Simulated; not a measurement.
# Molecular dynamics of CH$_{5}$AlCl$_{2}$

input.yaml

```yaml
crystal:
  periodic: [false, false, false]
  atoms:
    - { symbol: Al, position_ang: [-0.061077, -0.383571, 0.101647] }
    - { symbol: C, position_ang: [-0.051193, -0.071482, 2.185937] }
    - { symbol: H, position_ang: [-1.049013, 0.0276, 2.615638] }
    - { symbol: H, position_ang: [0.612603, -0.546714, 2.911774] }
    - { symbol: H, position_ang: [0.36186, 0.932191, 2.025299] }
    - { symbol: Cl, position_ang: [1.772207, 0.113689, -0.794568] }
    - { symbol: Cl, position_ang: [-1.890377, 0.171692, -0.764767] }
    - { symbol: H, position_ang: [-0.075988, -2.030614, 0.613084] }
    - { symbol: H, position_ang: [-0.047224, -1.356491, 1.421656] }
basis:
  gaussian: { orbitals: def2-SVP }
hamiltonian:
  xc: hf
md:
  timestep: 0.5
  n_steps: 200
  ensemble: nve
  temperature: 100.0
  initial_velocities: maxwell_boltzmann
  seed: 10022
```

Launched with:

```bash
$ dft run input.yaml --threads 1 --pin off --max-ram 2048MiB --backend cpu --events-out ev --progress --plain --runs-dir out
```

It starts at the highest image of a converged band. Of that band: Neighbouring images differ by up to 2.2 eV, so the band resolves the path poorly. A vibrational analysis at the climbing image gives one clearly imaginary mode, 1841i cm⁻¹: a first-order saddle point.

Output, in part (one step line in 7, the closing report, with atoms numbered from 0):

```
md step     0: t =     0.00 fs  T =   100.0 K  F+E_penalty+E_count = -32690.74883148 eV  E_kin = 0.090482 eV  conserved = -32690.65834948 eV  (34 SCF iters)
md step     7: t =     3.50 fs  T =    85.5 K  F+E_penalty+E_count = -32690.73552707 eV  E_kin = 0.077356 eV  conserved = -32690.65817071 eV  (26 SCF iters)
md step    14: t =     7.00 fs  T =   174.3 K  F+E_penalty+E_count = -32690.81514217 eV  E_kin = 0.157670 eV  conserved = -32690.65747254 eV  (33 SCF iters)
md step    21: t =    10.50 fs  T =   855.2 K  F+E_penalty+E_count = -32691.43685854 eV  E_kin = 0.773759 eV  conserved = -32690.66309973 eV  (32 SCF iters)
md step    28: t =    14.00 fs  T =   996.9 K  F+E_penalty+E_count = -32691.56570413 eV  E_kin = 0.901979 eV  conserved = -32690.66372504 eV  (31 SCF iters)
md step    35: t =    17.50 fs  T =  1022.4 K  F+E_penalty+E_count = -32691.58250267 eV  E_kin = 0.925129 eV  conserved = -32690.65737408 eV  (32 SCF iters)
md step    42: t =    21.00 fs  T =  1580.0 K  F+E_penalty+E_count = -32692.09107296 eV  E_kin = 1.429622 eV  conserved = -32690.66145085 eV  (31 SCF iters)
md step    49: t =    24.50 fs  T =  1370.8 K  F+E_penalty+E_count = -32691.89512108 eV  E_kin = 1.240338 eV  conserved = -32690.65478276 eV  (31 SCF iters)
md step    56: t =    28.00 fs  T =  1591.7 K  F+E_penalty+E_count = -32692.09853711 eV  E_kin = 1.440194 eV  conserved = -32690.65834354 eV  (31 SCF iters)
md step    63: t =    31.50 fs  T =  1961.5 K  F+E_penalty+E_count = -32692.43500976 eV  E_kin = 1.774835 eV  conserved = -32690.66017509 eV  (31 SCF iters)
md step    70: t =    35.00 fs  T =  1946.3 K  F+E_penalty+E_count = -32692.41539529 eV  E_kin = 1.761012 eV  conserved = -32690.65438291 eV  (32 SCF iters)
md step    77: t =    38.50 fs  T =  2112.7 K  F+E_penalty+E_count = -32692.57078771 eV  E_kin = 1.911623 eV  conserved = -32690.65916439 eV  (31 SCF iters)
md step    84: t =    42.00 fs  T =  2127.2 K  F+E_penalty+E_count = -32692.58404546 eV  E_kin = 1.924693 eV  conserved = -32690.65935217 eV  (32 SCF iters)
md step    91: t =    45.50 fs  T =  1929.5 K  F+E_penalty+E_count = -32692.39980459 eV  E_kin = 1.745853 eV  conserved = -32690.65395125 eV  (31 SCF iters)
md step    98: t =    49.00 fs  T =  1900.3 K  F+E_penalty+E_count = -32692.37906761 eV  E_kin = 1.719471 eV  conserved = -32690.65959709 eV  (31 SCF iters)
md step   105: t =    52.50 fs  T =  1725.6 K  F+E_penalty+E_count = -32692.22054165 eV  E_kin = 1.561397 eV  conserved = -32690.65914417 eV  (25 SCF iters)
md step   112: t =    56.00 fs  T =  1528.1 K  F+E_penalty+E_count = -32692.03715195 eV  E_kin = 1.382650 eV  conserved = -32690.65450154 eV  (25 SCF iters)
md step   119: t =    59.50 fs  T =  1796.6 K  F+E_penalty+E_count = -32692.28609010 eV  E_kin = 1.625607 eV  conserved = -32690.66048316 eV  (25 SCF iters)
md step   126: t =    63.00 fs  T =  1793.6 K  F+E_penalty+E_count = -32692.28105902 eV  E_kin = 1.622924 eV  conserved = -32690.65813500 eV  (25 SCF iters)
md step   133: t =    66.50 fs  T =  1975.7 K  F+E_penalty+E_count = -32692.44305204 eV  E_kin = 1.787615 eV  conserved = -32690.65543722 eV  (28 SCF iters)
md step   140: t =    70.00 fs  T =  2322.1 K  F+E_penalty+E_count = -32692.76287517 eV  E_kin = 2.101074 eV  conserved = -32690.66180159 eV  (25 SCF iters)
md step   147: t =    73.50 fs  T =  2021.8 K  F+E_penalty+E_count = -32692.48728114 eV  E_kin = 1.829374 eV  conserved = -32690.65790688 eV  (25 SCF iters)
md step   154: t =    77.00 fs  T =  2125.5 K  F+E_penalty+E_count = -32692.58062618 eV  E_kin = 1.923238 eV  conserved = -32690.65738801 eV  (25 SCF iters)
md step   161: t =    80.50 fs  T =  2203.0 K  F+E_penalty+E_count = -32692.65552890 eV  E_kin = 1.993298 eV  conserved = -32690.66223082 eV  (25 SCF iters)
md step   168: t =    84.00 fs  T =  1668.4 K  F+E_penalty+E_count = -32692.16710857 eV  E_kin = 1.509609 eV  conserved = -32690.65749966 eV  (25 SCF iters)
md step   175: t =    87.50 fs  T =  1605.4 K  F+E_penalty+E_count = -32692.11090068 eV  E_kin = 1.452622 eV  conserved = -32690.65827877 eV  (25 SCF iters)
md step   182: t =    91.00 fs  T =  1805.5 K  F+E_penalty+E_count = -32692.29647957 eV  E_kin = 1.633665 eV  conserved = -32690.66281500 eV  (30 SCF iters)
md step   189: t =    94.50 fs  T =  1517.8 K  F+E_penalty+E_count = -32692.03053200 eV  E_kin = 1.373300 eV  conserved = -32690.65723181 eV  (32 SCF iters)
md step   196: t =    98.00 fs  T =  1872.2 K  F+E_penalty+E_count = -32692.35438433 eV  E_kin = 1.694010 eV  conserved = -32690.66037480 eV  (31 SCF iters)
md step   200: t =   100.00 fs  T =  1915.6 K  F+E_penalty+E_count = -32692.39239663 eV  E_kin = 1.733318 eV  conserved = -32690.65907902 eV  (32 SCF iters)
Total energy: -32692.39239663 eV, -1201.4232608767 hartree
Atom 0 at    -0.108592    -0.977021    -1.191340 Å, force     0.526442     0.888203    -0.675637 eV/Å
Atom 1 at     0.060912     0.668866     4.008989 Å, force    -0.588101    -0.406111     1.366498 eV/Å
Atom 2 at    -0.403137     0.433230     3.133318 Å, force    -1.569121    -1.026736    -2.615619 eV/Å
Atom 3 at     0.115688     1.682994     4.041443 Å, force     0.255900     3.439348     0.112949 eV/Å
Atom 4 at     1.024065     0.308477     4.002232 Å, force     2.357691    -1.238185     0.257976 eV/Å
Atom 5 at     1.559202     0.158649    -0.673245 Å, force     0.826319    -0.277409     0.217789 eV/Å
Atom 6 at    -1.690061     0.220618    -0.636542 Å, force    -1.185858    -0.111666     0.282500 eV/Å
Atom 7 at    -0.041603    -2.013891    -2.331212 Å, force    -0.161345    -0.501121     0.190640 eV/Å
Atom 8 at    -0.510502     0.376681     4.852443 Å, force    -0.461927    -0.766323     0.862904 eV/Å
Dipole moment:    -0.077085    -0.527310    -0.020366 e Å
```

The run went to its last step. The conserved energy stayed within 1.1 meV per atom of its start (net change -0.081 meV per atom), so the integration is sound. The kinetic energy rose, since the run started high on the potential surface and went downhill. It ends in pieces (AlCl2H + CH4), so much of that is their flight and rotation, not heat. A run of 0.1 ps of so small a system gives no equilibrium averages. The orbitals stay closed-shell, which can raise the energy where a bond breaks towards radicals; this wasn't checked here.

Between its relaxed ends the band would form Al1–H8, C2–H9 and break Al1–C2, H8–H9. These pairs go: Al1–H8 1.72 → 1.54 Å, C2–H9 1.50 → 1.06 Å, Al1–C2 2.11 → 5.46 Å, H8–H9 1.05 → 7.59 Å. In the last frame they stand as after the step (other bonds may differ from the relaxed reactants and products). Also parted: Al1–H9 1.64 → 6.21 Å. It ends as AlCl2H + CH4. Pairs count as bonded within 1.25 times the sum of covalent radii (0.12 Å more for H–H).

Last frame:

```xyz
9
Properties=species:S:1:pos:R:3
Al -0.109 -0.977 -1.191
C 0.061 0.669 4.009
H -0.403 0.433 3.133
H 0.116 1.683 4.041
H 1.024 0.308 4.002
Cl 1.559 0.159 -0.673
Cl -1.690 0.221 -0.636
H -0.042 -2.014 -2.331
H -0.510 0.377 4.852
```

Time of the run: 4.1 min on 1 thread of Arm Neoverse V2 (shared host), peak memory 0.17 GiB.
